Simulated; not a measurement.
Species: neutral neon. Configuration: [He] 2s1.75 2p6 3s0.25 (fractional occupations, a model configuration). Method: scalar-relativistic Kohn-Sham, r2SCAN, spin-polarised, spherical densities, finite nucleus; open shells are filled with parallel spins first; meta-GGA in the generalised Kohn-Sham scheme; Fermi nuclear charge, rms radius 3.0055 fm; computed with a radial shooting solver on a logarithmic mesh with Libxc functionals.

Normalised radial functions P(r) = r R(r), r in bohr:

```
   r/bohr * 1s down, o 2p down (the largest magnitude, 2.26, reaches the edge; | marks zero, & curves that meet)
   0.0218 o                         *
  0.02477 o                            *
  0.02838 |o                              *
  0.03252 |o                                 *
  0.03696 |o                                    *
  0.04234 |o                                       *
  0.04851 |o                                          *
  0.05513 | o                                            *
  0.06316 | o                                               *
  0.07236 |  o                                                *
  0.08225 |  o                                                  *
  0.09423 |   o                                                  *
    0.108 |    o                                                 *
   0.1227 |     o                                               *
   0.1406 |      o                                            *
    0.161 |        o                                       *
    0.183 |         o                                  *
   0.2097 |           o                           *
   0.2403 |             o                    *
   0.2731 |               o            *
   0.3128 |                 o    *
   0.3584 |                *  o
   0.4106 |           *        o
   0.4667 |       *             o
   0.5347 |    *                 o
   0.6126 |  *                    o
   0.6963 | *                    o
   0.7977 |*                     o
   0.9139 *                    o
    1.039 *                   o
     1.19 *                o
    1.363 *              o
     1.55 *           o
    1.775 *         o
    2.034 *       o
    2.312 *     o
    2.648 *   o
    3.034 *  o
    3.449 * o
    3.951 *o
    4.527 *o
    5.145 &
    5.894 &
    6.753 &
    7.737 &
    8.793 &
    10.07 &
    11.54 &
    13.12 &
    15.03 &
    17.22 &
    19.57 &
    22.42 &
```

1s down: eigenvalue -841.77 eV, 0 radial nodes, <r> = 0.158 bohr, 90 % of the charge inside 0.282 bohr. 2p down: eigenvalue -16.940 eV, 0 radial nodes, <r> = 0.952 bohr, 90 % of the charge inside 1.67 bohr.

Cost: the run behind this took 0.26 s on one thread (processor not recorded).
